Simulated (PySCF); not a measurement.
C₃H₁₂AlN, septet, at a GFN2-xTB geometry of the parent state (such geometries of metal compounds can be far from the true shape) (a higher spin typed on purpose: for a closed-shell molecule this is an excited state) (in this run its highest filled SCF level lies above zero, so its values depend strongly on the basis, on diffuse functions most of all); MP2/STO-3G in PySCF.

Input for PySCF:
```python
from pyscf import gto, scf, mp

mol = gto.Mole()
mol.atom = '''
    Al    0.813566    1.361639    0.786624
    H     2.217642    0.673080    0.374857
    H    -0.517168    1.226941    1.998833
    H     0.902724    0.521522    2.271996
    C     0.307018   -0.292106   -1.583129
    N    -0.222163   -0.292534   -0.230092
    C    -1.660441   -0.094873   -0.263998
    C     0.105930   -1.542597    0.429913
    H    -0.115123   -1.102721   -2.187605
    H     1.389559   -0.398474   -1.538947
    H     0.079775    0.664132   -2.055752
    H    -2.048645   -0.098386    0.753173
    H    -2.166000   -0.874479   -0.845660
    H    -1.875756    0.877798   -0.707868
    H    -0.276552   -2.409259   -0.121690
    H     1.189133   -1.616061    0.513502
    H    -0.315854   -1.540198    1.432973
'''
mol.basis = 'sto-3g'
mol.charge = 0
mol.spin = 6
mol.verbose = 4
mol.build()

mf = scf.UHF(mol)
mf.kernel()

pt = mp.MP2(mf)
pt.kernel()
print('E(MP2) = %.10f' % pt.e_tot)
```

Task: Write the output that PySCF gives for this input, abridged.

Result: 
```
PySCF version 2.14.0

[INPUT] verbose = 4
[INPUT] num. atoms = 17
[INPUT] num. electrons = 50
[INPUT] charge = 0
[INPUT] spin (= nelec alpha-beta = 2S) = 6
[INPUT] symmetry False subgroup None
[INPUT] Mole.unit = angstrom
[INPUT] Symbol           X                Y                Z      unit          X                Y                Z       unit  Magmom
[...]
nuclear repulsion = 250.48904844665
number of shells = 29
number of NR pGTOs = 123
number of NR cGTOs = 41
basis = sto-3g
ecp = {}

******** <class 'pyscf.scf.uhf.UHF'> ********
method = UHF
initial guess = minao
damping factor = 0
level_shift factor = 0
DIIS = <class 'pyscf.scf.diis.CDIIS'>
diis_start_cycle = 1
diis_space = 8
diis_damp = 0
SCF conv_tol = 1e-09
SCF conv_tol_grad = None
SCF max_cycles = 50
direct_scf = True
direct_scf_tol = 1e-13
number electrons alpha = 28  beta = 22
Set gradient conv threshold to 3.16228e-05
init E= -412.173867809198

cycle= 1 E= -410.764585746168  delta_E= 1.41  |g|= 0.29  |ddm|= 4.41

cycle= 2 E= -410.888897776515  delta_E= -0.124  |g|= 0.112  |ddm|= 0.629

cycle= 3 E= -410.90838328544  delta_E= -0.0195  |g|= 0.0423  |ddm|= 0.358

cycle= 4 E= -410.911934039506  delta_E= -0.00355  |g|= 0.0154  |ddm|= 0.172

cycle= 5 E= -410.912699539209  delta_E= -0.000765  |g|= 0.01  |ddm|= 0.114

cycle= 6 E= -410.913172964236  delta_E= -0.000473  |g|= 0.00816  |ddm|= 0.102

cycle= 7 E= -410.913620946329  delta_E= -0.000448  |g|= 0.00853  |ddm|= 0.108

cycle= 8 E= -410.913315181072  delta_E= 0.000306  |g|= 0.00814  |ddm|= 0.0758

cycle= 9 E= -410.91183152184  delta_E= 0.00148  |g|= 0.00526  |ddm|= 0.522

cycle= 10 E= -410.911609418873  delta_E= 0.000222  |g|= 0.00428  |ddm|= 0.164

cycle= 11 E= -410.91151210672  delta_E= 9.73e-05  |g|= 0.00267  |ddm|= 0.178

cycle= 12 E= -410.911522829069  delta_E= -1.07e-05  |g|= 0.00214  |ddm|= 0.0902

cycle= 13 E= -410.911543872436  delta_E= -2.1e-05  |g|= 0.00207  |ddm|= 0.0201

cycle= 14 E= -410.911555828607  delta_E= -1.2e-05  |g|= 0.00211  |ddm|= 0.0159

cycle= 15 E= -410.91151862539  delta_E= 3.72e-05  |g|= 0.00191  |ddm|= 0.0393

cycle= 16 E= -410.911432666758  delta_E= 8.6e-05  |g|= 0.00155  |ddm|= 0.12

cycle= 17 E= -410.911402180894  delta_E= 3.05e-05  |g|= 0.000898  |ddm|= 0.113

cycle= 18 E= -410.911401964626  delta_E= 2.16e-07  |g|= 0.000539  |ddm|= 0.0192

cycle= 19 E= -410.911400199451  delta_E= 1.77e-06  |g|= 0.000283  |ddm|= 0.0318

cycle= 20 E= -410.911400591005  delta_E= -3.92e-07  |g|= 0.000188  |ddm|= 0.0115

cycle= 21 E= -410.911400576363  delta_E= 1.46e-08  |g|= 8.43e-05  |ddm|= 0.0116

cycle= 22 E= -410.911400584734  delta_E= -8.37e-09  |g|= 5.24e-05  |ddm|= 0.00104

cycle= 23 E= -410.911400554396  delta_E= 3.03e-08  |g|= 2.31e-05  |ddm|= 0.00315

cycle= 24 E= -410.91140055209  delta_E= 2.31e-09  |g|= 1.62e-05  |ddm|= 0.000609

cycle= 25 E= -410.911400549178  delta_E= 2.91e-09  |g|= 9.95e-06  |ddm|= 0.000758

cycle= 26 E= -410.911400548063  delta_E= 1.11e-09  |g|= 7.72e-06  |ddm|= 0.00035

cycle= 27 E= -410.911400546749  delta_E= 1.31e-09  |g|= 4.01e-06  |ddm|= 0.000634

cycle= 28 E= -410.911400546449  delta_E= 3e-10  |g|= 2.02e-06  |ddm|= 0.00034

Extra cycle  E= -410.911400546464  delta_E= -1.5e-11  |g|= 1.77e-06  |ddm|= 1.21e-05
converged SCF energy = -410.911400546464  <S^2> = 12.039803  2S+1 = 7.0113632

******** <class 'pyscf.mp.ump2.UMP2'> ********
nocc = (np.int64(28), np.int64(22)), nmo = (41, 41)
E(UMP2) = -411.142531201237  E_corr = -0.231130654772913
E(SCS-UMP2) = -411.163224256248  E_corr = -0.251823709783585
E_corr(same-spin) = -0.0294612414737425
E_corr(oppo-spin) = -0.20166941329917
E(MP2) = -411.1425312012
```
